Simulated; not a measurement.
Results of a calculation; reference values are marked as such.
Bh III, 105 electrons, occupied as [Rn] 5f14 6d4 7s1.

Level of theory: Dirac Kohn-Sham, BLYP, spin-unpolarised, spherical densities, point nucleus; open shells fill j = l - 1/2 first (a radial shooting solver on a logarithmic mesh with Libxc functionals).

Energy parts (eV):
total: -1139780.98
kinetic: 1575300.80
electron-nucleus: -3107965.58
Hartree: 410397.44
exchange-correlation: -17513.65

Orbitals (lengths in bohr, moments of r in powers of bohr; <r^-3> diverges for s and p1/2; r(90%) holds 90 % of the orbital's charge):
| orbital | occ. | eigenvalue (eV) | <r> | <r^-3> | r(90%) | <r^4> | small-component weight |
|---|---|---|---|---|---|---|---|
| 1s1/2 | 2 | -170196.5 | 0.01063 | - | 0.0201 | 8.183e-08 | 1.85e-01 |
| 2s1/2 | 2 | -33839.11 | 0.04373 | - | 0.0703 | 0.00001016 | 4.51e-02 |
| 2p1/2 | 2 | -32739.08 | 0.03450 | - | 0.0599 | 5.509e-06 | 4.52e-02 |
| 2p3/2 | 4 | -24316.74 | 0.04706 | 62080 | 0.0767 | 0.00001446 | 3.52e-02 |
| 3s1/2 | 2 | -8949.858 | 0.1153 | - | 0.171 | 0.0003646 | 1.58e-02 |
| 3p1/2 | 2 | -8459.613 | 0.1073 | - | 0.164 | 0.0003007 | 1.57e-02 |
| 3p3/2 | 4 | -6443.587 | 0.1297 | 16500 | 0.195 | 0.0006035 | 1.27e-02 |
| 3d3/2 | 4 | -5734.705 | 0.1108 | 2979 | 0.173 | 0.0003670 | 1.26e-02 |
| 3d5/2 | 6 | -5372.484 | 0.1171 | 2063 | 0.181 | 0.0004402 | 1.20e-02 |
| 4s1/2 | 2 | -2494.916 | 0.2480 | - | 0.356 | 0.006943 | 6.05e-03 |
| 4p1/2 | 2 | -2266.726 | 0.2445 | - | 0.355 | 0.006828 | 5.93e-03 |
| 4p3/2 | 4 | -1703.123 | 0.2860 | 4724 | 0.412 | 0.01251 | 4.79e-03 |
| 4d3/2 | 4 | -1363.364 | 0.2781 | 827.0 | 0.411 | 0.01208 | 4.56e-03 |
| 4d5/2 | 6 | -1268.536 | 0.2894 | 553.2 | 0.426 | 0.01404 | 4.31e-03 |
| 4f5/2 | 6 | -821.3533 | 0.2696 | 148.0 | 0.412 | 0.01204 | 3.97e-03 |
| 4f7/2 | 8 | -794.0195 | 0.2749 | 135.2 | 0.419 | 0.01292 | 3.86e-03 |
| 5s1/2 | 2 | -624.8101 | 0.4959 | - | 0.698 | 0.1055 | 2.21e-03 |
| 5p1/2 | 2 | -527.3994 | 0.5076 | - | 0.720 | 0.1186 | 2.10e-03 |
| 5p3/2 | 4 | -372.3151 | 0.5920 | 1291 | 0.840 | 0.2192 | 1.64e-03 |
| 5d3/2 | 4 | -234.9045 | 0.6346 | 199.7 | 0.918 | 0.3092 | 1.40e-03 |
| 5d5/2 | 6 | -212.5582 | 0.6614 | 130.6 | 0.957 | 0.3656 | 1.31e-03 |
| 6s1/2 | 2 | -115.0049 | 1.052 | - | 1.49 | 2.168 | 5.92e-04 |
| 6p1/2 | 2 | -83.1902 | 1.146 | - | 1.64 | 3.165 | 4.97e-04 |
| 6p3/2 | 4 | -55.3411 | 1.398 | 214.1 | 2.01 | 7.131 | 3.33e-04 |
| 5f5/2 | 6 | -55.2377 | 0.8219 | 23.05 | 1.26 | 1.149 | 8.55e-04 |
| 5f7/2 | 8 | -51.1555 | 0.8442 | 20.53 | 1.30 | 1.296 | 8.17e-04 |
| 7s1/2 | 1 | -22.5288 | 2.599 | - | 3.72 | 82.52 | 9.60e-05 |
| 6d3/2 | 4 | -22.0804 | 1.930 | 18.01 | 2.91 | 30.69 | 1.68e-04 |
| 6d5/2 | 0 | -20.1497 | 2.055 | 10.99 | 3.10 | 39.55 | 1.46e-04 |
| 7p1/2 | 0 | -16.0434 | 3.074 | - | 4.43 | 164.9 | 6.73e-05 |
| 7p3/2 | 0 | -12.8310 | 3.677 | 26.12 | 5.26 | 328.8 | 4.87e-05 |

The highest occupied level is 6d3/2 at -22.080 eV. Summed over all electrons, <r^2> = 61.01 bohr^2, which gives a Langevin (diamagnetic) susceptibility term of -48.3 x 10^-6 cm^3/mol. The density falls to 0.001 e/bohr^3 at r = 4.03 bohr. For comparison, the ionisation energy in NIST's Atomic Spectra Database is 26.7 eV (semi-empirical). In exact Kohn-Sham theory the highest level is minus the ionisation energy, but local and semilocal functionals leave it too shallow, through self-interaction and a potential that decays too fast; potentials with the right tail come closer.

Beside tabulated values, note that spin-unpolarised runs miss the spin-polarisation part of the exchange energy of open shells.

The calculation behind this needed 0.29 s of wall time on one thread (processor not recorded).
